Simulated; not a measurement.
C2H8OSSi, SMILES `CO[SiH2]SC`. The species carries charge 0 and has multiplicity 1.

Cartesian coordinates in Å:
```
C 1.0984 -1.2953 1.2882
O 0.0862 -1.3770 0.3088
Si -1.2177 -0.3826 0.2856
S -0.7075 1.6658 0.0848
C 0.0368 1.6238 -1.5736
H 1.5560 -0.3006 1.3067
H 0.7042 -1.5155 2.2867
H 1.8650 -2.0329 1.0463
H -2.0095 -0.8476 -0.8764
H -1.9781 -0.4457 1.5616
H 0.3447 2.6418 -1.8092
H -0.6891 1.2917 -2.3155
H 0.9106 0.9741 -1.5941
```

(1) List the harmonic frequencies (cm⁻¹, unscaled) at PBE0-D4/def2-TZVP. (Estimate.)

(2) Is this a minimum?

(3) Give the ideal-gas thermochemistry at 298.15 K and 1 bar (rigid rotor, harmonic oscillator; point group C1, symmetry number 1).

Results:

(1) The calculation gave: 55, 89, 91, 112, 149, 214, 316, 510, 603, 726, 760, 780, 878, 924, 972, 988, 1148, 1183, 1212, 1349, 1468, 1474, 1479, 1495, 1498, 2216, 2247, 3019, 3067, 3083, 3125, 3158, 3165.

(2) Yes, all 33 modes are real.

(3) Zero-point energy 260.5 kJ/mol; H(298) − E = 285.0 kJ/mol; entropy 381.2 J/(mol·K), of which translation 167.3, rotation 114.7, vibration 99.2; G(298) − E = 171.4 kJ/mol. Modes under 100 cm⁻¹ are hindered rotations or soft bends, so the harmonic entropy is rough.

Wall-clock times of runs on this molecule (13 atoms): PBE0-D4/def2-TZVP relaxation, 40 s; PBE0-D4/def2-TZVP vibrational analysis, 2.5 min. They ran on one NVIDIA H100 GPU, with 2 threads of AMD EPYC 7R13. The hosts and some GPUs were shared, so the times are rough. The program was a development build.
